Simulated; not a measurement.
Hf II, configuration [Xe] 4f14 6s2 7s1 (not the ground configuration).

Calculated with a radial shooting solver on a logarithmic mesh with Libxc functionals: Dirac Kohn-Sham, PBEsol, spin-unpolarised, spherical densities, point nucleus.

Energy parts (hartree):
| part | energy |
|---|---|
| total | -15092.5409 |
| kinetic | 16885.1660 |
| electron-nucleus | -37554.8502 |
| Hartree | 5881.6796 |
| exchange-correlation | -304.5364 |

Orbitals (lengths in bohr, moments of r in powers of bohr; r(90%) holds 90 % of the orbital's charge):
orbital	occ.	eigenvalue (hartree)	r(90%)	<r^2>	<1/r>
1s1/2	2	-2395.791	0.0345	0.0004952	83.83
2s1/2	2	-409.9688	0.125	0.007585	20.31
2p1/2	2	-391.5834	0.110	0.005434	20.28
2p3/2	4	-347.8056	0.120	0.006640	17.23
3s1/2	2	-93.85723	0.306	0.04970	7.450
3p1/2	2	-85.70927	0.298	0.04573	7.365
3p3/2	4	-76.32844	0.318	0.05240	6.579
3d3/2	4	-62.53802	0.290	0.04081	6.471
3d5/2	6	-60.49151	0.296	0.04265	6.283
4s1/2	2	-19.37296	0.673	0.2479	3.124
4p1/2	2	-16.03686	0.691	0.2568	3.014
4p3/2	4	-13.88762	0.739	0.2935	2.738
4d3/2	4	-8.40625	0.795	0.3247	2.519
4d5/2	6	-8.01281	0.812	0.3389	2.452
5s1/2	2	-3.05297	1.62	1.433	1.189
5p1/2	2	-2.09874	1.83	1.771	1.060
5p3/2	4	-1.80315	1.98	2.071	0.9667
4f5/2	6	-1.25054	1.13	0.5714	1.937
4f7/2	8	-1.18624	1.15	0.5938	1.907
6s1/2	2	-0.57110	4.17	9.439	0.4392
7s1/2	1	-0.18640	9.19	48.11	0.1907

The highest occupied level is 7s1/2 at -5.072 eV. Summed over all electrons, <r^2> = 96.25 bohr^2, which gives a Langevin (diamagnetic) susceptibility term of -76.2 x 10^-6 cm^3/mol. The density falls to 0.001 e/bohr^3 at r = 4.56 bohr.

Timing: the calculation behind this took 0.18 s of wall time on one thread (processor not recorded).
